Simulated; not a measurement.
The mean radii <r> (bohr) of the occupied orbitals of an atom or ion are listed with their occupations. All-electron calculation, Dirac Kohn-Sham, PBE, spin-unpolarised, spherical densities, finite nucleus; Fermi nuclear charge, rms radius of each element as measured or else 0.836 A^(1/3) + 0.57 fm. Program: a radial shooting solver on a logarithmic mesh with Libxc functionals.

| orbital | occ. | <r> |
|---|---|---|
| 1s1/2 | 2 | 0.01281 |
| 2s1/2 | 2 | 0.05290 |
| 2p1/2 | 2 | 0.04254 |
| 2p3/2 | 4 | 0.05333 |
| 3s1/2 | 2 | 0.1380 |
| 3p1/2 | 2 | 0.1292 |
| 3p3/2 | 4 | 0.1486 |
| 3d3/2 | 4 | 0.1278 |
| 3d5/2 | 6 | 0.1334 |
| 4s1/2 | 2 | 0.2987 |
| 4p1/2 | 2 | 0.2961 |
| 4p3/2 | 4 | 0.3337 |
| 4d3/2 | 4 | 0.3287 |
| 4d5/2 | 6 | 0.3397 |
| 4f5/2 | 6 | 0.3250 |
| 4f7/2 | 8 | 0.3303 |
| 5s1/2 | 2 | 0.6144 |
| 5p1/2 | 2 | 0.6356 |
| 5p3/2 | 4 | 0.7155 |
| 5d3/2 | 4 | 0.7912 |
| 5d5/2 | 6 | 0.8191 |
| 6s1/2 | 2 | 1.355 |
| 6p1/2 | 1.66667 | 1.508 |
| 6p3/2 | 3.33333 | 1.754 |
| 5f5/2 | 3.42857 | 1.227 |
| 5f7/2 | 4.57143 | 1.267 |
| 6d3/2 | 0.4 | 2.569 |
| 6d5/2 | 0.6 | 2.690 |

Name the element and its charge. Open shells, if any, are shared by 2j + 1.

Answer. Z = 96, curium, charge +2: Cm2+ in [Hg] 5f8 6p5 6d1. The 1s radius gives Z: for a bare nucleus <r> = (2 gamma + 1)/(2Z) with gamma = sqrt(1 - (Z/c)^2), 0.01264 bohr for Z = 96, and screening makes it slightly larger (0.01281 here). The occupations add up to 94, and the charge is Z minus that.

The run behind this took 0.28 s of wall time on one thread (processor not recorded).
